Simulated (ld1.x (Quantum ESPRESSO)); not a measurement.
# radium (Ra): what ld1.x (Quantum ESPRESSO) 7.5 does with a changed input

Command:

```bash
ld1.x < Ra.in > Ra.out
```

Input:

```
&input
   title='Ra', zed=88., rel=1, dft='PBE', iswitch=3,
   config='[Rn] 6d1 7s1 7p0',
   nld=3, rlderiv=4.70, eminld=-5.0, emaxld=5.0, deld=0.02
 /
 &inputp
   pseudotype=5, lpaw=.true., tm=.true., lloc=-1, rcloc=2.70,
   nlcc=.false.,
   which_augfun='PSQ', rmatch_augfun=1.65,
   file_pseudopw='Ra.UPF', file_wfcaegen='ae.wfc', file_wfcncgen='nc.wfc', file_beta='beta', file_chi='chi', file_wfcusgen='us.wfc'
 /
6
6S  1  0   2.00   0.00  2.15  2.30  0.0
7S  2  0   1.00   0.00  2.15  2.30  0.0
6P  2  1   6.00   0.00  2.75  3.40  0.0
7P  3  1   0.00   0.00  2.75  3.40  0.0
6D  3  2   1.00   0.00  3.20  4.35  0.0
6D  3  2   0.00   3.85  3.20  4.35  0.0
 &test
   configts(1)='6s2 6p6 6d1 7s1 7p0'
 /
```

Output:

```
Program LD1 v.7.5

 %%%%%%%%%%%%%%%%%%%%%%%%%%%%%%%%%%%%%%%%%%%%%%%%%%%%%%%%%%%%%%%%%%%%%%%%%%%%%%
     Error in routine ld1_readin (1):
     specify correct pseudotype
 %%%%%%%%%%%%%%%%%%%%%%%%%%%%%%%%%%%%%%%%%%%%%%%%%%%%%%%%%%%%%%%%%%%%%%%%%%%%%%

     stopping ...
```

Question: This input was made by a single change from one that runs to its end. What was changed?

Answer: The change: pseudotype changed from 3 to 5. The program refuses the input: "ld1_readin: specify correct pseudotype".
